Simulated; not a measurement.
`O=[CH][GeH2][SiH3]` + `C#CO` → `C#C[O][GeH2][SiH3]` + `C=O`  (ligand exchange at a Ge–C bond)

Calculated with an electronic-structure code (gas phase, PBE0-D4/def2-TZVP geometries, no zero-point term in ΔE). CCSD(T)/CBS adds triple-zeta CCSD(T) − MP2 to the extrapolated MP2 energy (def2 sets, frozen cores). This one scheme is used for every species. DFT in def2-TZVPP. B3LYP here is the variant with VWN-RPA as its local correlation; programs differ in this. For Ge outer-core shells are correlated without core-valence functions, which leaves a few kJ/mol of doubt a bond. Scalar relativity is left out up to krypton. One conformer a species, not always the lowest.

(1) Is it downhill or uphill in electronic energy at CCSD(T)/CBS, and by how much? (Best estimate.)

(2) What do these levels give: PBE-D4, r2SCAN-D4, PBE0-D4, B3LYP-D4, ωB97X-V, B2PLYP, PBE, r2SCAN, MP2/def2-TZVPP, CCSD/def2-TZVPP, CCSD(T)/def2-TZVPP, MP2/CBS(def2)? (Estimate.)

Largest T1 diagnostic among the species: 0.015.

Results:

(1) The calculation gave: Downhill: ΔE = -14.4 kcal/mol.

(2) The calculation gave: PBE-D4 -11.5, r2SCAN-D4 -13.3, PBE0-D4 -12.7, B3LYP-D4 -14.7, ωB97X-V -14.9, B2PLYP -14.7, PBE -10.6, r2SCAN -13.0, MP2/def2-TZVPP -16.1, CCSD/def2-TZVPP -15.0, CCSD(T)/def2-TZVPP -14.9, MP2/CBS(def2) -15.6 kcal/mol.

The D4 term adds −1.4 kcal/mol with B3LYP and −0.8 kcal/mol with PBE0; it sums over pairs of atoms, weighted by their polarisabilities, and B3LYP, whose exchange is more repulsive, gets the larger term. In def2-TZVPP, CCSD(T) changes the Hartree–Fock value by +2.7 kcal/mol (the triples alone add +0.1 kcal/mol) and MP2 changes it by +1.5 kcal/mol. From PBE to PBE0 (25 % exact exchange), in def2-TZVPP and without D4, ΔE moves by −1.3 kcal/mol.

Wall-clock times of runs on species here (4 to 11 atoms): PBE-D4/def2-TZVPP single point (4 runs), 0.4 to 3.2 s each; PBE0-D4/def2-TZVPP single point (4 runs), 0.35 to 4.6 s each; r2SCAN-D4/def2-TZVPP single point (4 runs), 0.75 to 7 s each; wB97X-V/def2-TZVPP single point (4 runs), 0.95 to 12 s each; PBE0-D4/def2-TZVP relaxation (4 runs), 3.5 to 54 s each; CCSD(T)/def2-TZVPP single point (4 runs), 1 s to 5.3 min each. They ran on 2 to 4 threads of Arm Neoverse V1 or Arm Neoverse V2 (where recorded). Some hosts were shared with other jobs. The program was a development build.
